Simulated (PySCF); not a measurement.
Job file and geometry (Å, from GFN2-xTB) of an NMR shielding run on SMILES CNC[C@@H]([SiH3])[Si@H](C)F, C4H14FNSi2, PySCF 2.14.0, density-fitted response routines, GIAO PBE0/pcSseg-1 NMR shielding, non-relativistic, gas phase; density fitting, a coarse starting grid and PySCF grid level 2 are the driver's defaults:

```
$ OMP_NUM_THREADS=1 python probes_run.py task.json out

{"job": {"kind": "nmr", "xc": "PBE0", "basis": "pcSseg-1"}, "charge": 0, "multiplicity": 1}
C      2.785520    -0.025441     0.394648
N      1.626775    -0.754580     0.866850
C      0.396793     0.024117     0.852046
C     -0.199985    -0.077825    -0.549766
Si     0.238265    -1.853631    -1.119859
Si    -2.040883     0.351947    -0.598305
C     -2.432546     2.037703     0.177496
F     -2.808324    -0.743852     0.319753
H      2.619756     0.279812    -0.637204
H      3.654693    -0.680348     0.424449
H      2.998829     0.873789     0.991817
H      1.815072    -1.110473     1.799024
H     -0.290955    -0.431116     1.568390
H      0.564016     1.069460     1.159909
H      0.326089     0.616586    -1.209685
H     -0.055823    -2.821380    -0.070257
H     -0.624418    -2.141211    -2.279984
H      1.616169    -1.953772    -1.597005
H     -2.645134     0.199372    -1.916465
H     -3.505525     2.192954     0.241467
H     -2.032471     2.113102     1.185292
H     -2.016325     2.854172    -0.404247
```

Question: What does the program print?

Answer: 
```
coarse grid: 18424 points
cycle   1  E = -893.6948265170  dE =  4.964e-01  |g| = 6.775e-01  |ddm| = 4.061e+00
cycle   2  E = -893.6374976703  dE =  5.733e-02  |g| = 9.180e-01  |ddm| = 1.355e+00
cycle   3  E = -893.7856567140  dE = -1.482e-01  |g| = 8.609e-02  |ddm| = 8.285e-01
cycle   4  E = -893.7867858099  dE = -1.129e-03  |g| = 3.413e-02  |ddm| = 8.451e-02
cycle   5  E = -893.7870348804  dE = -2.491e-04  |g| = 6.076e-03  |ddm| = 3.244e-02
cycle   6  E = -893.7870429558  dE = -8.075e-06  |g| = 2.405e-03  |ddm| = 9.105e-03
final grid: 166488 points
cycle   7  E = -893.8366266013  dE = -4.700e-05  |g| = 1.019e-02  |ddm| = 3.487e-02
cycle   8  E = -893.8366074726  dE =  1.913e-05  |g| = 1.337e-02  |ddm| = 2.279e-02
cycle   9  E = -893.8366532109  dE = -4.574e-05  |g| = 1.018e-03  |ddm| = 1.348e-02
cycle  10  E = -893.8366534092  dE = -1.983e-07  |g| = 2.844e-04  |ddm| = 1.046e-03
cycle  11  E = -893.8366534241  dE = -1.484e-08  |g| = 6.554e-05  |ddm| = 2.533e-04
cycle  12  E = -893.8366534248  dE = -7.083e-10  |g| = 2.581e-05  |ddm| = 7.850e-05
converged SCF energy = -893.8366534248

GIAO shielding tensors (ppm)
atom      isotropic    diamagn.    paramagn.     s11        s22        s33       span
  0 C      151.184     245.635     -94.451    119.828    149.591    184.133     64.305
  1 N      210.982     320.158    -109.177    180.348    197.238    255.359     75.011
  2 C      138.693     250.128    -111.436    112.479    136.308    167.290     54.812
  3 C      172.408     260.764     -88.355    149.291    181.149    186.785     37.495
  4 Si     432.292     879.945    -447.653    399.260    427.690    469.926     70.666
  5 Si     325.496     879.165    -553.669    279.736    332.855    363.898     84.162
  6 C      187.563     254.976     -67.413    175.003    192.726    194.960     19.957
  7 F      383.625     470.555     -86.930    351.801    386.741    412.334     60.533
  8 H       29.256      31.339      -2.083     24.968     28.904     33.897      8.929
  9 H       29.151      28.347       0.804     24.471     26.518     36.464     11.993
 10 H       29.456      29.300       0.155     24.909     26.904     36.554     11.645
 11 H       30.597      33.556      -2.960     21.341     29.266     41.183     19.842
 12 H       28.749      34.551      -5.802     23.140     29.698     33.409     10.269
 13 H       29.062      34.706      -5.643     23.280     29.931     33.976     10.696
 14 H       30.912      35.556      -4.644     27.354     30.068     35.315      7.961
 15 H       27.785      30.169      -2.384     24.765     25.710     32.881      8.116
 16 H       27.905      29.630      -1.725     24.171     26.130     33.413      9.242
 17 H       27.805      30.117      -2.312     23.346     27.328     32.740      9.394
 18 H       26.363      29.259      -2.896     23.437     24.206     31.447      8.010
 19 H       31.217      27.261       3.956     26.660     28.013     38.977     12.318
 20 H       31.260      33.061      -1.801     26.481     30.822     36.476      9.995
 21 H       31.960      31.115       0.845     27.438     29.528     38.915     11.477
```

Question: Turn these shieldings into chemical shifts. Scale: TMS for ¹³C (σ = 186.93 ppm) and ²⁹Si (σ = 349.16 ppm) and ¹H (σ = 31.72 ppm); ¹⁵N (σ = 267.73 ppm) vs NH3; CFCl3 for ¹⁹F (σ = 170.95 ppm) (reference shieldings calculated alike).

Answer: Averaging equivalent atoms: C 2: 48.2; C 0: 35.7; C 3: 14.5; C 6: -0.6; N 1: 56.7; Si 5: 23.7; Si 4: -83.1; F 7: -212.7; H 18: 5.35; H 15/16/17: 3.89; H 12: 2.97; H 13: 2.65; H 8/9/10: 2.43; H 11: 1.12; H 14: 0.80; H 19/20/21: 0.24 ppm. Unscaled 19F shifts against computed CFCl3 carry errors that often reach 10 to 50 ppm. Experimental scales use liquid or dissolved standards, which lie at an offset from isolated NH3 (liquid NH3: subtract about 20 ppm).

Size and cost of the density-fitted run: 220 basis functions, 81 s wall time on 1 thread of an Arm Neoverse N1, shared host; peak memory 1.1 GiB.
